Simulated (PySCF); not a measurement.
PySCF input (M06-L/def2-TZVPD):

```python
from pyscf import gto, scf, dft

mol = gto.M(
    atom='''
    S     1.27597533    0.24842012    0.25976651
    S    -0.39355019   -0.60101803   -0.17483554
    O    -1.61153506    0.53086308   -0.17552847
    H    -1.22652171    1.39466201    0.04533221
    ''',
    basis='def2-tzvpd',
    charge=0,
    spin=1,
    verbose=4,
)

mf = dft.UKS(mol, xc='m06l').density_fit(auxbasis='def2-universal-jkfit')
mf.grids.level = 4
mf.conv_tol = 1e-9
mf.max_cycle = 100
mf.max_memory = 1500
mf.kernel()
if not mf.converged:
    mf = mf.newton()
    mf.kernel(mf.make_rdm1())
for _ in range(2):
    mo, _, stable, _ = mf.stability(return_status=True)
    if stable:
        break
    mf.kernel(mf.make_rdm1(mo, mf.mo_occ))
mf.analyze()
```

Output:

```
PySCF version 2.14.0

[INPUT] verbose = 4
[INPUT] num. atoms = 4
[INPUT] num. electrons = 41
[INPUT] charge = 0
[INPUT] spin (= nelec alpha-beta = 2S) = 1
[INPUT] symmetry False subgroup None
[INPUT] Mole.unit = angstrom
[INPUT] Symbol           X                Y                Z      unit          X                Y                Z       unit  Magmom
[INPUT]  1 S      1.275975330000   0.248420120000   0.259766510000 AA    2.411243915402   0.469445990632   0.490887560234 Bohr   0.0
[INPUT]  2 S     -0.393550190000  -0.601018030000  -0.174835540000 AA   -0.743702075371  -1.135759472626  -0.330391287440 Bohr   0.0
[INPUT]  3 O     -1.611535060000   0.530863080000  -0.175528470000 AA   -3.045359903535   1.003185830843  -0.331700735364 Bohr   0.0
[INPUT]  4 H     -1.226521710000   1.394662010000   0.045332210000 AA   -2.317790117733   2.635529235235   0.085665461521 Bohr   0.0

nuclear repulsion = 145.594851821196
number of shells = 51
number of NR pGTOs = 210
number of NR cGTOs = 141
basis = def2-tzvpd
ecp = {}

******** <class 'pyscf.df.df_jk.DFUKS'> ********
method = DFUKS
initial guess = minao
damping factor = 0
level_shift factor = 0
DIIS = <class 'pyscf.scf.diis.CDIIS'>
diis_start_cycle = 1
diis_space = 8
diis_damp = 0
SCF conv_tol = 1e-09
SCF conv_tol_grad = None
SCF max_cycles = 100
direct_scf = False
number electrons alpha = 21  beta = 20
XC library pyscf.dft.libxc version 7.1.2
    S. Lehtola, C. Steigemann, M. J. T. Oliveira, and M. A. L. Marques,  SoftwareX 7, 1–5 (2018)
XC functionals = m06l
    Y. Zhao and D. G. Truhlar,  J. Chem. Phys. 125, 194101 (2006)
    Y. Zhao and D. G. Truhlar,  J. Chem. Phys. 125, 194101 (2006)
    Y. Zhao and D. G. Truhlar,  Theor. Chem. Acc. 120, 215 (2008)
radial grids:
    Treutler-Ahlrichs [JCP 102, 346 (1995); DOI:10.1063/1.469408] (M4) radial grids

becke partition: Becke, JCP 88, 2547 (1988); DOI:10.1063/1.454033
pruning grids: <function nwchem_prune>
grids dens level: 4
symmetrized grids: False
atomic radii adjust function: <function treutler_atomic_radii_adjust>
small_rho_cutoff = 0
Set gradient conv threshold to 3.16228e-05
tot grids = 101352
init E= -872.578773283943
  alpha nocc = 21  HOMO = -0.207709888778034  LUMO = -0.0880869253021225
  beta  nocc = 20  HOMO = -0.298569343876143  LUMO = -0.207709888778034

WARN: HOMO -0.207709888778034 >= LUMO -0.207709888778034

cycle= 1 E= -872.147414133591  delta_E= 0.431  |g|= 0.464  |ddm|= 1.41
[...]
  beta  nocc = 20  HOMO = -0.249011409648479  LUMO = -0.15459466185338
  HOMO = -0.193290034464  LUMO = -0.154594661853  gap/eV = 1.05295
Extra cycle  E= -872.224735432391  delta_E= 7.78e-11  |g|= 1.27e-05  |ddm|= 1.7e-05
converged SCF energy = -872.224735432391  <S^2> = 0.75351632  2S+1 = 2.0035132
uhf_internal: lowest eigs of H = [0.41293641 0.42185506 0.44469484]
<class 'pyscf.df.df_jk.DFUKS'> wavefunction is stable in the internal stability analysis
**** SCF Summaries ****
Total Energy =                        -872.224735432391299
Nuclear Repulsion Energy =             145.594851821195562
One-electron Energy =                -1493.743987769366186
Two-electron Energy =                  475.924400515779325
Two-electron Coulomb Energy =          536.279732940527879
DFT Exchange-Correlation Energy =      -60.355332424748561
HOMO-LUMO gap [eV] =                     1.052954721307843
**** MO energy ****
                             alpha | beta                alpha | beta
MO #1   energy= -88.6342362334616  | -88.6307630203712  occ= 1 | 1
MO #2   energy= -88.5457540334062  | -88.5423220801242  occ= 1 | 1
MO #3   energy= -19.0292745492491  | -19.026601448435   occ= 1 | 1
MO #4   energy= -7.98507548022817  | -7.98312511462281  occ= 1 | 1
MO #5   energy= -7.90552096802441  | -7.90378832812861  occ= 1 | 1
MO #6   energy= -5.89831817977262  | -5.89599730539534  occ= 1 | 1
MO #7   energy= -5.89117641673342  | -5.88905570361187  occ= 1 | 1
MO #8   energy= -5.8910003664384   | -5.88340494386691  occ= 1 | 1
MO #9   energy= -5.81700969326383  | -5.81486189722244  occ= 1 | 1
MO #10  energy= -5.81466618167987  | -5.8076338641397   occ= 1 | 1
MO #11  energy= -5.80834012811421  | -5.80621195136096  occ= 1 | 1
MO #12  energy= -1.04813903550449  | -1.04276194725483  occ= 1 | 1
MO #13  energy= -0.78299722475235  | -0.767859080574112 occ= 1 | 1
MO #14  energy= -0.622291309518438 | -0.606260265097781 occ= 1 | 1
MO #15  energy= -0.488238828809251 | -0.476277829745484 occ= 1 | 1
MO #16  energy= -0.414707491339984 | -0.409843408561694 occ= 1 | 1
MO #17  energy= -0.394476166995524 | -0.374597040870214 occ= 1 | 1
MO #18  energy= -0.343956878999961 | -0.331211411795723 occ= 1 | 1
MO #19  energy= -0.299229111101286 | -0.275050245159866 occ= 1 | 1
MO #20  energy= -0.259714595865592 | -0.249011409648479 occ= 1 | 1
MO #21  energy= -0.193290034464461 | -0.15459466185338  occ= 1 | 0
MO #22  energy= -0.0578480193653322 | -0.0471683796119468 occ= 0 | 0
MO #23  energy= -0.0355136940633859 | -0.0250191480454325 occ= 0 | 0
MO #24  energy= 0.00757846321676901 | 0.0111130984958484 occ= 0 | 0
MO #25  energy= 0.0268980877089807 | 0.0347998726016152 occ= 0 | 0
MO #26  energy= 0.0308283959822913 | 0.0389549995247147 occ= 0 | 0
MO #27  energy= 0.0314222869554499 | 0.0469182955292983 occ= 0 | 0
MO #28  energy= 0.0509064597103336 | 0.0579661190999194 occ= 0 | 0
MO #29  energy= 0.0519262942404448 | 0.0676442526191835 occ= 0 | 0
MO #30  energy= 0.0597303868599336 | 0.080817136402445  occ= 0 | 0
MO #31  energy= 0.0795622663623541 | 0.0833576665243564 occ= 0 | 0
MO #32  energy= 0.0913925687997932 | 0.0982246777603765 occ= 0 | 0
MO #33  energy= 0.104605190728283  | 0.108508017278775  occ= 0 | 0
MO #34  energy= 0.132359475514219  | 0.137407396271328  occ= 0 | 0
MO #35  energy= 0.132988639621363  | 0.143884177898301  occ= 0 | 0
MO #36  energy= 0.150003553513549  | 0.160251621080538  occ= 0 | 0
MO #37  energy= 0.161554777646823  | 0.165736687513679  occ= 0 | 0
MO #38  energy= 0.179237856748181  | 0.182909831707157  occ= 0 | 0
MO #39  energy= 0.190831962070875  | 0.196092621838581  occ= 0 | 0
MO #40  energy= 0.208374566592872  | 0.213835034154895  occ= 0 | 0
MO #41  energy= 0.216328605511696  | 0.2206628490737    occ= 0 | 0
MO #42  energy= 0.238650439765998  | 0.241799124765308  occ= 0 | 0
MO #43  energy= 0.245421318515679  | 0.250045419954573  occ= 0 | 0
MO #44  energy= 0.254947716369561  | 0.264908344589489  occ= 0 | 0
MO #45  energy= 0.265566764127207  | 0.267964501472519  occ= 0 | 0
MO #46  energy= 0.285134114928646  | 0.286768912991945  occ= 0 | 0
MO #47  energy= 0.285146713942708  | 0.288476622133001  occ= 0 | 0
MO #48  energy= 0.299286028008542  | 0.302309118157673  occ= 0 | 0
MO #49  energy= 0.317894453218665  | 0.320665337655552  occ= 0 | 0
MO #50  energy= 0.353794146113659  | 0.357961184215158  occ= 0 | 0
MO #51  energy= 0.37593645044596   | 0.377656598323826  occ= 0 | 0
MO #52  energy= 0.397346749729013  | 0.409422511217917  occ= 0 | 0
MO #53  energy= 0.399819504660897  | 0.411431338398938  occ= 0 | 0
MO #54  energy= 0.426158825101431  | 0.434648965186738  occ= 0 | 0
MO #55  energy= 0.430012146951819  | 0.438930700979162  occ= 0 | 0
MO #56  energy= 0.475149213259313  | 0.483850887137123  occ= 0 | 0
MO #57  energy= 0.475746388256719  | 0.491171112774599  occ= 0 | 0
MO #58  energy= 0.484326402786865  | 0.49303777632015   occ= 0 | 0
MO #59  energy= 0.496038421005629  | 0.499993350448413  occ= 0 | 0
MO #60  energy= 0.505723249967956  | 0.515186141314136  occ= 0 | 0
MO #61  energy= 0.528062851562076  | 0.542539562410073  occ= 0 | 0
MO #62  energy= 0.538425642454031  | 0.547919530279121  occ= 0 | 0
MO #63  energy= 0.565139087857516  | 0.575782899012397  occ= 0 | 0
MO #64  energy= 0.569759329642595  | 0.583353346200308  occ= 0 | 0
MO #65  energy= 0.575482659830733  | 0.583421142577951  occ= 0 | 0
MO #66  energy= 0.608629548591043  | 0.611660372854065  occ= 0 | 0
MO #67  energy= 0.635909929819502  | 0.650035831460914  occ= 0 | 0
MO #68  energy= 0.646855376821048  | 0.659253666404949  occ= 0 | 0
MO #69  energy= 0.687138304795572  | 0.692828078901054  occ= 0 | 0
MO #70  energy= 0.725264542073455  | 0.730642008865486  occ= 0 | 0
MO #71  energy= 0.744672982430383  | 0.745539309986623  occ= 0 | 0
MO #72  energy= 0.788560098076966  | 0.792715812192769  occ= 0 | 0
MO #73  energy= 0.804665279789014  | 0.8099485933837    occ= 0 | 0
MO #74  energy= 0.835036933645817  | 0.842449094190852  occ= 0 | 0
MO #75  energy= 0.918124847108857  | 0.920663675648115  occ= 0 | 0
MO #76  energy= 1.04096099205485   | 1.04684681763526   occ= 0 | 0
MO #77  energy= 1.1769710411742    | 1.18724635918898   occ= 0 | 0
MO #78  energy= 1.42431208654214   | 1.43898306228237   occ= 0 | 0
MO #79  energy= 1.45954828167593   | 1.46458367796471   occ= 0 | 0
MO #80  energy= 1.4855576067246    | 1.50165743065835   occ= 0 | 0
MO #81  energy= 1.49953835948348   | 1.52176263324638   occ= 0 | 0
MO #82  energy= 1.51311713562185   | 1.52419537570173   occ= 0 | 0
MO #83  energy= 1.51889409542077   | 1.54268632005208   occ= 0 | 0
MO #84  energy= 1.55701638907496   | 1.58168937821995   occ= 0 | 0
MO #85  energy= 1.57736623962859   | 1.59126770049334   occ= 0 | 0
MO #86  energy= 1.61279955253575   | 1.63132777484158   occ= 0 | 0
MO #87  energy= 1.62283479810742   | 1.63800667577427   occ= 0 | 0
MO #88  energy= 1.63226722578636   | 1.65185489824918   occ= 0 | 0
MO #89  energy= 1.64465216299013   | 1.65455854914656   occ= 0 | 0
MO #90  energy= 1.65425415698224   | 1.66266187317531   occ= 0 | 0
MO #91  energy= 1.65657140853586   | 1.6769914333904    occ= 0 | 0
MO #92  energy= 1.67216285412595   | 1.6798654795097    occ= 0 | 0
MO #93  energy= 1.68100782303318   | 1.71047344880923   occ= 0 | 0
MO #94  energy= 1.69705014882275   | 1.73055296434381   occ= 0 | 0
MO #95  energy= 1.70521929043302   | 1.73076560897569   occ= 0 | 0
MO #96  energy= 1.77146283572262   | 1.78086076647472   occ= 0 | 0
MO #97  energy= 1.79413163292445   | 1.80100974082387   occ= 0 | 0
MO #98  energy= 1.87877661521994   | 1.92938912091316   occ= 0 | 0
MO #99  energy= 1.91035742119688   | 1.94068751254258   occ= 0 | 0
MO #100 energy= 1.95099000751789   | 1.96368571497679   occ= 0 | 0
MO #101 energy= 1.96532241951151   | 1.99653151652771   occ= 0 | 0
MO #102 energy= 1.98984820566779   | 2.04024170568205   occ= 0 | 0
MO #103 energy= 2.02666131732503   | 2.05090548415145   occ= 0 | 0
MO #104 energy= 2.04439788197976   | 2.0652172713787    occ= 0 | 0
[...]
```

It need not be the lowest isomer of its formula.
